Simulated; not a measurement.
The numbers below are computed, except where a source is named.
Removal energies from the copernicium ion Cn4+, [Rn] 5f14 6d(3/2: 4, 5/2: 4), by Delta-SCF beside the eigenvalue of the level emptied. Level of theory: Dirac Kohn-Sham, relativistic LDA (MacDonald-Vosko exchange, VWN5 correlation), spin-unpolarised, spherical densities, finite nucleus; Fermi nuclear charge, rms radius of each element as measured or else 0.836 A^(1/3) + 0.57 fm (a radial shooting solver on a logarithmic mesh with Libxc functionals). Sub-shells are occupied by j as written (lower j first in brackets).

removed from                              final configuration  Delta-SCF (eV)  -eigenvalue (eV)
6d5/2                            [Rn] 5f14 6d(3/2: 4, 5/2: 3)          57.254            50.623
6d3/2                            [Rn] 5f14 6d(3/2: 3, 5/2: 4)          61.447            54.546
6p3/2         [Hg] 5f14 6p(1/2: 2, 3/2: 3) 6d(3/2: 4, 5/2: 4)          106.61            98.615
5f7/2              [Rn] 5f(5/2: 6, 7/2: 7) 6d(3/2: 4, 5/2: 4)          127.52            116.38

Time and hardware: 5 timed runs behind this needed 0.28 to 0.34 s of wall time each (median 0.29 s), on one thread (processor not recorded).
